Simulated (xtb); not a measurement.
Species: H5BOSi, SMILES `B[SiH2]O` (charge 0, multiplicity 1).

### Question
Give a relaxed geometry from GFN2-xTB run with xtb 6.7.1.

### Answer
Several could match; the one computed here: the end point of this relaxation (other conformers can exist; outside a Z-matrix the atoms follow the SMILES, hydrogens last).
Z-matrix (Å, degrees):
```
Si
O 1 1.6417
H 2 0.9527 1 121.99
H 1 1.4659 2 98.16 3 -175.73
H 1 1.4809 4 106.91 2 111.04
B 1 1.9565 4 116.99 2 -122.51
H 6 1.1696 1 120.94 4 -51.49
H 6 1.1718 7 116.23 1 179.25
```
